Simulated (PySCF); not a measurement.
Compound: In(NMe3)Cl3, C₃H₉Cl₃InN.
Geometry (PBE0-D3(BJ)/def2-SVP, Å), atoms numbered from 1 in this order:
```xyz
17
C3H9Cl3InN angstrom
In     0.0780    0.0268   -2.0462
N     -0.0039   -0.0053    0.2366
C      0.6323    1.2252    0.7191
C     -1.4182   -0.0605    0.6246
C      0.7191   -1.1973    0.6935
H      0.6184    1.2650    1.8222
H      0.0951    2.0935    0.3126
H      1.6723    1.2584    0.3655
H     -1.9390    0.8200    0.2231
H     -1.8760   -0.9636    0.1978
H     -1.5198   -0.0787    1.7237
H      0.2406   -2.0930    0.2728
H      1.7574   -1.1512    0.3363
H      0.7104   -1.2597    1.7955
Cl     2.4142    0.0910   -2.3388
Cl    -1.1279    2.0085   -2.4275
Cl    -1.0817   -1.9797   -2.4507
```

Computed at PBE0/pcSseg-1 (def2-TZVP on In) (PySCF, non-relativistic but for the core potentials past Kr), with Q(14N) = 0.02044 b, Q(35Cl) = −0.0817 b: N2, 14N (I = 1): χzz = -3.476 MHz, η = 0.005; Cl15, 35Cl (I = 3/2): χzz = -40.16 MHz, η = 0.078; Cl16, 35Cl (I = 3/2): χzz = -39.54 MHz, η = 0.086.

(1) Where would the pure quadrupole (NQR) lines of 14N at N2 fall for the rigid, isolated species?

(2) Where would the pure quadrupole (NQR) lines of 35Cl at Cl15 fall for the rigid, isolated species?

(3) Where would the pure quadrupole (NQR) lines of 35Cl at Cl16 fall for the rigid, isolated species?

(4) Apply the simplest Townes–Dailey estimate (no s hybridisation, no π bonding), ionic character = 1 − χzz/χ0, where χ0 is the coupling for one missing p electron along the bond: −109.74 MHz for 35Cl.

Results:

(1) From ν± = (3/4)|χ|(1 ± η/3) and ν0 = |χ|η/2: ν+ 2.611 MHz, ν− 2.603 MHz, ν0 0.008 MHz (nitrogen bonded to 3 C and In).

(2) From ν = (|χ|/2)√(1 + η²/3): ν = 20.10 MHz (chlorine bonded to In). For 37Cl the ratio of quadrupole moments, 0.7881, gives 15.84 MHz.

(3) From ν = (|χ|/2)√(1 + η²/3): ν = 19.80 MHz (chlorine bonded to In). For 37Cl the ratio of quadrupole moments, 0.7881, gives 15.60 MHz.

(4) Cl15 on In1: 1 − (-40.16)/(-109.74) = 0.63; Cl16 on In1: 1 − (-39.54)/(-109.74) = 0.64. In this model a purely covalent bond gives χ0 and a free halide ion gives zero; s hybridisation or π bonding, where present, is counted here as ionic character.

In a crystal, neighbours and librations shift these lines. Atoms past krypton carry effective core potentials; spin–orbit coupling is left out. These gradients aren't converged with respect to the basis.

Run time: the PBE0/pcSseg-1 In:def2-TZVP NMR shielding run behind this (17 atoms in its input) took 70 s (wall time) on one thread of Arm Neoverse V1, with a peak memory of 1.4 GiB. The host was shared with other jobs.
